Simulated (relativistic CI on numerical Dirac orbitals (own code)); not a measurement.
Computed by Dirac-Coulomb-Breit CI, KLI orbitals optimised for each configuration, model QED (radiative potential, 1s self-energy scaled to tabulated hydrogen-like ionisation energies up to Z = 110 and extrapolated), unscaled Slater integrals (own radial code, finite nucleus).

The strongest absorption lines from the ground level of an ion, among the configurations computed and to levels below about 774 eV (vacuum wavelength in Å, gf): 18.818 (1.3), 18.893 (4.1), 19.043 (8), 19.057 (1.3), 19.150 (1.7), 19.392 (4.1), 19.482 (4.1), 26.062 (1.4).

Task: Which ion is it?
A. Ts⁷⁵⁺
B. Db⁶³⁺
C. Ts⁷⁷⁺
D. Ts⁷³⁺

Result: A. Ts⁷⁵⁺ has 42 electrons and the ground level 4s²4p⁶4d⁶ ³F4; the strongest line goes to 4s²4p⁶4d⁵4f ³F°4. The pattern of lines fixes the number of electrons, and along that sequence the line energies rise steadily with the charge (about as its square where n changes within one kind of shell, about linearly where n is kept but much faster in heavy ions where fine structure, which grows about as Z⁴, sets the gap, and irregularly where shells cross), which fixes Z. Configurations outside the model, such as inner-shell arrays, can give stronger lines. At this charge energies of transitions that change n are usually good to better than 1 %, and those within a shell (Δn = 0) to a few per cent.

LS names give the leading component of a level, which can be under half, so a name can repeat, a term be missing and a line seem to break the LS rules.

The run behind this took 2.9 s on one thread (processor not recorded).
